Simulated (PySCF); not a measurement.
Constitutional and geometric isomers with formula CH3B2N. Isolated molecules, 0 K electronic values unless said otherwise. One relaxed conformer stands for each flexible species; it need not be the lowest. Strings in code marks are SMILES.

The dipole moment from two functionals at the same geometries (PBE0-D3(BJ)/def2-TZVP), both in PySCF: PBE-D3(BJ)/def2-TZVP and PBE0-D3(BJ)/def2-TZVP. 

```
species    PBE-D3(BJ)/def2-TZVP (D)
---------  ------------------------
`B1B=C1N`                      3.26
`NB=C=B`                       3.34
`NB1B=C1`                      2.83
```

Question: What does PBE0-D3(BJ)/def2-TZVP give for each?

Answer: 
- `B1B=C1N`: 3.11
- `NB=C=B`: 3.22
- `NB1B=C1`: 2.75
Over these rows, drawn at random from the members with no instability flagged (it was tested for open shells, ions and some series alone), PBE minus PBE0-D3(BJ): mean +0.12 D, from +0.08 D to +0.15 D.
